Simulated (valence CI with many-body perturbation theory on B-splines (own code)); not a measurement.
E1 line list for Mt104+

Level of theory: valence CI with perturbative core correlation (CI+MBPT): three valence electrons over a frozen Dirac-Fock core [He], radial functions for each j: 11 s, 11 p, 9 d, 7 f, 5 g, 2 h, 1 i, with the one-electron correlation potential Σ1, the two-electron term Σ2, the three-electron term Σ3, Breit, model QED; selected CI, second order for the rest (own B-spline code, finite nucleus).

The last digits are not significant, and no measured levels were compared; by estimate large intervals hold to a few tenths of a per cent, small ones and those within an open d or f shell to about a per cent.

Lines 101 to 150 of 275 in falling wavelength, among levels below 40686 eV, chosen from the strongest by gf and those to the six lowest levels. Wavelengths and rates use the calculated energies. Electric multipoles are in the length gauge, E1 and E2 with the static RPA response of the core. Weak lines are less certain than strong ones. Lines between different terms over intervals too small for the method are left out, as are lines whose strength nearly cancels. The highest levels of a list are the least certain.

Levels are named by their leading jj configuration (3d3/2^4 stands for four electrons in 3d with j = 3/2), which in mixed levels can hold well under half, so a name can repeat and another be missing. Letters in brackets count levels of one name in rising energy.

| λ vac (nm) | Upper | Lower | A (s⁻¹) | S (a.u.) |
| --- | --- | --- | --- | --- |
| 0.1535 | (2s 2p1/2 4d5/2) J=5/2 [a] | (2s 2p1/2 3p3/2) J=3/2 [a] | 8.29e+14 | 8.88e-03 |
| 0.1535 | (2s 2p1/2 4d5/2) J=7/2 | (2s 2p1/2 3p3/2) J=5/2 | 8.33e+14 | 1.19e-02 |
| 0.1534 | (2s 2p1/2 4d5/2) J=5/2 [b] | (2s 2p1/2 3p3/2) J=5/2 | 1.28e+14 | 1.37e-03 |
| 0.1533 | (2s^2 4d5/2) J=5/2 | (2s^2 3p3/2) J=3/2 | 8.20e+14 | 8.75e-03 |
| 0.1331 | (2s^2 2p3/2) J=3/2 | (2s 2p1/2^2) J=1/2 | 5.72e+12 | 2.66e-05 |
| 0.1297 | (2s 2p1/2 4p1/2) J=3/2 | (2s 2p1/2 3s) J=1/2 [b] | 2.34e+14 | 1.01e-03 |
| 0.1292 | (2p1/2^2 4p1/2) J=1/2 | (2p1/2^2 3s) J=1/2 | 5.95e+14 | 1.27e-03 |
| 0.1287 | (2s 2p1/2 4p1/2) J=1/2 [a] | (2s 2p1/2 3s) J=1/2 [a] | 5.17e+14 | 1.09e-03 |
| 0.1287 | (2s 2p1/2 4p1/2) J=3/2 | (2s 2p1/2 3s) J=3/2 | 3.42e+14 | 1.44e-03 |
| 0.1285 | (2s^2 4p1/2) J=1/2 | (2s^2 3s) J=1/2 | 6.19e+14 | 1.30e-03 |
| 0.1283 | (2s 2p1/2 4p1/2) J=1/2 [b] | (2s 2p1/2 3s) J=3/2 | 4.97e+14 | 1.04e-03 |
| 0.1219 | (2s 2p1/2 2p3/2) J=3/2 [a] | (2s^2 2p1/2) J=1/2 | 7.21e+12 | 2.58e-05 |
| 0.1216 | (2s 2p3/2^2) J=5/2 | (2s^2 2p3/2) J=3/2 | 2.10e+14 | 1.12e-03 |
| 0.1210 | (2p1/2 2p3/2^2) J=3/2 | (2s 2p1/2 2p3/2) J=1/2 | 5.37e+14 | 1.88e-03 |
| 0.1210 | (2p1/2 2p3/2^2) J=3/2 | (2s 2p1/2 2p3/2) J=3/2 [b] | 6.75e+13 | 2.36e-04 |
| 0.1208 | (2p1/2 2p3/2^2) J=5/2 | (2s 2p1/2 2p3/2) J=3/2 [b] | 6.64e+14 | 3.47e-03 |
| 0.1204 | (2p1/2 2p3/2 3s) J=3/2 [b] | (2s 2p1/2 3s) J=1/2 [b] | 4.87e+14 | 1.68e-03 |
| 0.1203 | (2p3/2^3) J=3/2 | (2s 2p3/2^2) J=3/2 | 1.32e+15 | 4.53e-03 |
| 0.1202 | (2p3/2^3) J=3/2 | (2s 2p3/2^2) J=1/2 | 3.22e+14 | 1.11e-03 |
| 0.1201 | (2p1/2 2p3/2 3p1/2) J=3/2 [a] | (2s 2p1/2 3p1/2) J=3/2 | 2.95e+14 | 1.01e-03 |
| 0.1200 | (2p1/2 2p3/2 3p1/2) J=5/2 | (2s 2p1/2 3p1/2) J=3/2 | 6.74e+14 | 3.45e-03 |
| 0.1200 | (2p1/2 2p3/2 3p1/2) J=3/2 [b] | (2s 2p1/2 3p1/2) J=1/2 [b] | 6.57e+14 | 2.24e-03 |
| 0.1198 | (2s 2p1/2 2p3/2) J=3/2 [b] | (2s^2 2p1/2) J=1/2 | 8.75e+14 | 2.97e-03 |
| 0.1198 | (2p1/2 2p3/2 3p1/2) J=1/2 | (2s 2p1/2 3p1/2) J=1/2 [a] | 5.82e+14 | 9.87e-04 |
| 0.1198 | (2p1/2^2 2p3/2) J=3/2 | (2s 2p1/2^2) J=1/2 | 6.54e+14 | 2.22e-03 |
| 0.1198 | (2p1/2 2p3/2 3p1/2) J=3/2 [a] | (2s 2p1/2 3p1/2) J=1/2 [a] | 3.77e+14 | 1.28e-03 |
| 0.1197 | (2s 2p1/2 2p3/2) J=1/2 | (2s^2 2p1/2) J=1/2 | 9.04e+14 | 1.53e-03 |
| 0.1197 | (2p1/2 2p3/2 3s) J=5/2 | (2s 2p1/2 3s) J=3/2 | 6.47e+14 | 3.29e-03 |
| 0.1196 | (2s 2p3/2 3p1/2) J=1/2 | (2s^2 3p1/2) J=1/2 | 8.63e+14 | 1.46e-03 |
| 0.1196 | (2s 2p3/2 3p1/2) J=3/2 [b] | (2s^2 3p1/2) J=1/2 | 8.91e+14 | 3.01e-03 |
| 0.1196 | (2s 2p3/2 3s) J=1/2 | (2s^2 3s) J=1/2 | 8.55e+14 | 1.44e-03 |
| 0.1196 | (2p1/2 2p3/2^2) J=1/2 | (2s 2p1/2 2p3/2) J=1/2 | 4.48e+14 | 7.55e-04 |
| 0.1195 | (2p1/2 2p3/2^2) J=1/2 | (2s 2p1/2 2p3/2) J=3/2 [b] | 9.08e+14 | 1.53e-03 |
| 0.1194 | (2p1/2 2p3/2 3s) J=3/2 [a] | (2s 2p1/2 3s) J=1/2 [a] | 5.41e+14 | 1.82e-03 |
| 0.1194 | (2s 2p3/2 3s) J=3/2 [b] | (2s^2 3s) J=1/2 | 8.29e+14 | 2.78e-03 |
| 0.1193 | (2p1/2 2p3/2^2) J=3/2 | (2s 2p1/2 2p3/2) J=5/2 | 6.94e+13 | 2.33e-04 |
| 0.1193 | (2s 2p3/2^2) J=1/2 | (2s^2 2p3/2) J=3/2 | 6.84e+14 | 1.15e-03 |
| 0.1192 | (2s 2p3/2^2) J=3/2 | (2s^2 2p3/2) J=3/2 | 1.34e+15 | 4.47e-03 |
| 0.1192 | (2p1/2 2p3/2^2) J=5/2 | (2s 2p1/2 2p3/2) J=5/2 | 6.27e+14 | 3.14e-03 |
| 0.1189 | (2p1/2 2p3/2^2) J=3/2 | (2s 2p1/2 2p3/2) J=3/2 [a] | 6.54e+14 | 2.17e-03 |
| 0.1187 | (2p1/2 2p3/2^2) J=5/2 | (2s 2p1/2 2p3/2) J=3/2 [a] | 1.73e+13 | 8.59e-05 |
| 0.1180 | (2p3/2^3) J=3/2 | (2s 2p3/2^2) J=5/2 | 3.50e+14 | 1.14e-03 |
| 0.1175 | (2p1/2 2p3/2^2) J=1/2 | (2s 2p1/2 2p3/2) J=3/2 [a] | 8.38e+12 | 1.34e-05 |
| 0.1165 | (2s 2p1/2 4d3/2) J=3/2 [b] | (2s 2p1/2 3p1/2) J=1/2 [b] | 2.57e+14 | 8.02e-04 |
| 0.1156 | (2p1/2^2 4d3/2) J=3/2 | (2p1/2^2 3p1/2) J=1/2 | 4.99e+14 | 1.52e-03 |
| 0.1155 | (2s^2 4d3/2) J=3/2 | (2s^2 3p1/2) J=1/2 | 4.58e+14 | 1.39e-03 |
| 0.1154 | (2s 2p1/2 4d3/2) J=3/2 [a] | (2s 2p1/2 3p1/2) J=1/2 [a] | 4.48e+14 | 1.36e-03 |
| 0.1153 | (2s 2p1/2 4d3/2) J=5/2 | (2s 2p1/2 3p1/2) J=3/2 | 4.82e+14 | 2.19e-03 |
| 0.06735 | (2s^2 3p1/2) J=1/2 | (2s 2p1/2 2p3/2) J=3/2 [b] | 3.46e+13 | 1.04e-05 |
| 0.06675 | (2s 2p1/2 3s) J=1/2 [a] | (2s 2p1/2 2p3/2) J=3/2 [b] | 1.20e+14 | 3.51e-05 |

The run behind this took 92 s of wall time on one thread of Intel Xeon Platinum 8488C (Sapphire Rapids). The host was shared, so the time is rough.
